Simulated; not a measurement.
Reactions of `[GeH3][B]1O[SiH2]1`.

Computed with an electronic-structure code on PBE0-D4/def2-TZVP structures; ΔE is electronic, products minus reactants. CCSD(T)/CBS adds triple-zeta CCSD(T) − MP2 to the extrapolated MP2 energy (def2 sets, frozen cores). This one scheme is used for every species. DFT in def2-TZVPP. For Br, Ge outer-core shells are correlated without core-valence functions, which leaves a few kJ/mol of doubt a bond. Scalar relativity is left out up to krypton. Each species was taken in one conformer, which may not be the lowest.

```csv
reaction,PBE-D4 (kJ/mol),ωB97X-V (kJ/mol),CCSD(T)/CBS(def2) (kJ/mol)
`[GeH3][B]1O[SiH2]1` + acetic acid → `CC(=O)[O][GeH3]` + `B1O[SiH2]1`,-14,-32,-27
`[GeH3][B]1O[SiH2]1` + HCl → `[Cl][GeH3]` + `B1O[SiH2]1`,-57,-71,-62
`[GeH3][B]1O[SiH2]1` + `[OH][GeH3]` → `[GeH3][O][GeH3]` + `B1O[SiH2]1`,-11,-30,-25
`[GeH3][B]1O[SiH2]1` + `C=CBr` → `C=[C]([GeH3])Br` + `B1O[SiH2]1`,21,12,11
`[GeH3][B]1O[SiH2]1` + `CCN` → `NC[CH2][GeH3]` + `B1O[SiH2]1`,32,22,22
`[GeH3][B]1O[SiH2]1` + `NC1=C[SiH2]1` → `[GeH3][NH]C1=C[SiH2]1` + `B1O[SiH2]1`,8,-6,-6
```

Largest T1 diagnostic: 0.017, for `B1O[SiH2]1`.

Wall times of runs on species here (2 to 13 atoms): PBE-D4/def2-TZVPP single point (14 runs), 0.25 to 3.6 s each; PBE0-D4/def2-TZVP vibrational analysis (11 runs), 1.5 s to 4 min each. They ran on 2 to 4 threads of various Arm Neoverse and Intel Xeon processors (where recorded). Some hosts were shared, and the program was a development build.
